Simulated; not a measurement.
C₈H₁₄Pt, triplet, at the geometry of the source list (the multiplicity is a formal guess) (core potentials on Pt); PBE-D3BJ/def2-SV(P).

Here is a job for the program.
Input:
```yaml
crystal:
  periodic: [false, false, false]
  atoms:
    - {symbol: Pt, position_ang: [0.16180000, 0.05100000, 0.01550000]}
    - {symbol: C, position_ang: [-1.39160000, -1.62860000, 0.38650000]}
    - {symbol: C, position_ang: [-1.37300000, -1.34080000, -1.00580000]}
    - {symbol: C, position_ang: [-1.84130000, -0.01870000, -1.17920000]}
    - {symbol: C, position_ang: [-2.10100000, 0.53040000, 0.09820000]}
    - {symbol: C, position_ang: [-1.84340000, -0.47870000, 1.06440000]}
    - {symbol: H, position_ang: [-1.23010000, -2.59980000, 0.82940000]}
    - {symbol: H, position_ang: [-1.21520000, -2.06330000, -1.79310000]}
    - {symbol: H, position_ang: [-2.05930000, 0.45690000, -2.12360000]}
    - {symbol: H, position_ang: [-2.59460000, 1.47210000, 0.28690000]}
    - {symbol: H, position_ang: [-2.07700000, -0.41960000, 2.11710000]}
    - {symbol: C, position_ang: [0.96750000, 1.21530000, 1.51580000]}
    - {symbol: H, position_ang: [0.85600000, 0.66300000, 2.45400000]}
    - {symbol: H, position_ang: [0.37610000, 2.13480000, 1.57180000]}
    - {symbol: H, position_ang: [2.01590000, 1.48720000, 1.39820000]}
    - {symbol: C, position_ang: [1.14640000, 1.26460000, -1.32800000]}
    - {symbol: H, position_ang: [0.61060000, 2.21940000, -1.36410000]}
    - {symbol: H, position_ang: [1.07810000, 0.77940000, -2.30750000]}
    - {symbol: H, position_ang: [2.19560000, 1.46660000, -1.11470000]}
    - {symbol: C, position_ang: [1.86210000, -1.11470000, 0.10710000]}
    - {symbol: H, position_ang: [1.87550000, -1.74680000, -0.78490000]}
    - {symbol: H, position_ang: [1.77310000, -1.75130000, 0.99200000]}
    - {symbol: H, position_ang: [2.80770000, -0.57850000, 0.16400000]}
basis:
  gaussian:
    orbitals: def2-SV_P_.json
hamiltonian:
  xc: pbe
  dispersion: d3bj
magnetization: {spin_polarized: true, initial_magnetization: 2}
```
The basis file holds def2-SV(P) in the JSON format of the Basis Set Exchange.

The log (banner, timings and long lists left out):

```
Functional definition: PBE
2258 factors; their error is unknown
mean field evaluation 1: about -11715.2829 eV, gradient 8.3e1 eV
mean field evaluation 2: about -11646.6348 eV, gradient 1.4e2 eV
mean field evaluation 4: about -11743.4607 eV, gradient 3.3e1 eV
mean field evaluation 8: about -11748.9394 eV, gradient 8.8e0 eV
mean field evaluation 16: about -11749.4944 eV, gradient 1.8e0 eV
mean field evaluation 32: about -11749.3959 eV, gradient 2.1e-2 eV
mean field evaluation 64: about -11743.6727 eV, gradient 2.2e1 eV
mean field evaluation 96: about -11747.6208 eV, gradient 2.5e0 eV
mean field evaluation 128: about -11749.3436 eV, gradient 1.1e-1 eV
mean field -11749.39587736 eV, -431.7823344665 hartree, gradient 2.6e-6 eV, S^2 2.004254; 8 other end points of the search recorded, 0 dependent functions left out
reference -11749.39592952 eV, -431.7823363832 hartree; 41, 39 occupied and 124, 126 virtual orbitals, 2258 factors
Total energy: -11750.12533962 eV, -431.8091417100 hartree
```
